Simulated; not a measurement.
Values are calculated unless marked as measured or tabulated.
Species: Th. Configuration: [Rn] 6d2 7s2 (the NIST ground configuration).

Level of theory: Dirac Kohn-Sham, PBE, spin-unpolarised, spherical densities, point nucleus; open shells fill j = l - 1/2 first (a radial shooting solver on a logarithmic mesh with Libxc functionals).

Energy parts (hartree):
total: -26536.5452
kinetic: 32189.5396
electron-nucleus: -68196.9173
Hartree: 9930.3852
exchange-correlation: -459.5528

Orbitals (lengths in bohr, moments of r in powers of bohr; <r^-3> diverges for s and p1/2; r(max) is where P^2 peaks; r(90%) holds 90 % of the orbital's charge):
orbital  occ.  eigenvalue (hartree)    r(max)  r(90%)  <r^-3>  small-component weight
1s1/2       2             -4035.685  0.008434  0.0260       -                1.21e-01
2s1/2       2             -747.4831   0.05016  0.0923       -                2.84e-02
2p1/2       2             -720.0758   0.03601  0.0801       -                2.85e-02
2p3/2       4             -593.8460   0.04469  0.0933   32620                2.43e-02
3s1/2       2             -187.2825    0.1414   0.224       -                9.73e-03
3p1/2       2             -174.8755    0.1311   0.216       -                9.67e-03
3p3/2       4             -145.9623    0.1484   0.241    8013                8.44e-03
3d3/2       4             -126.2330    0.1144   0.216    1422                8.33e-03
3d5/2       6             -120.3039    0.1190   0.223    1108                8.02e-03
4s1/2       2             -47.06757    0.3154   0.475       -                3.49e-03
4p1/2       2             -41.52428    0.3116   0.479       -                3.39e-03
4p3/2       4             -34.07292    0.3455   0.530    2085                2.92e-03
4d3/2       4             -25.21956    0.3337   0.540   345.1                2.71e-03
4d5/2       6             -23.84228    0.3436   0.556   261.9                2.59e-03
4f5/2       6             -12.23127    0.2942   0.572   63.47                2.25e-03
4f7/2       8             -11.88018    0.2986   0.580   59.56                2.20e-03
5s1/2       2             -10.34929    0.6608   0.986       -                1.09e-03
5p1/2       2              -8.24238    0.6821    1.04       -                9.98e-04
5p3/2       4              -6.53603    0.7538    1.15   475.9                8.41e-04
5d3/2       4              -3.46088    0.8216    1.33   63.99                6.56e-04
5d5/2       6              -3.20984    0.8455    1.37   47.96                6.21e-04
6s1/2       2              -1.66720     1.415    2.18       -                2.67e-04
6p1/2       2              -1.06173     1.548    2.47       -                2.13e-04
6p3/2       4              -0.77491     1.735    2.81   77.33                1.67e-04
6d3/2       2              -0.11969     2.379    4.79   4.961                6.74e-05
6d5/2       0              -0.10096     2.492    5.10   3.486                6.01e-05
7s1/2       2              -0.15921     3.541    5.96       -                3.70e-05

The highest occupied level is 6d3/2 at -3.257 eV. Summed over all electrons, <r^2> = 109.7 bohr^2, which gives a Langevin (diamagnetic) susceptibility term of -86.9 x 10^-6 cm^3/mol. The density falls to 0.001 e/bohr^3 at r = 5.45 bohr.

The run behind this needed 0.28 s (wall time) on one thread (processor not recorded).
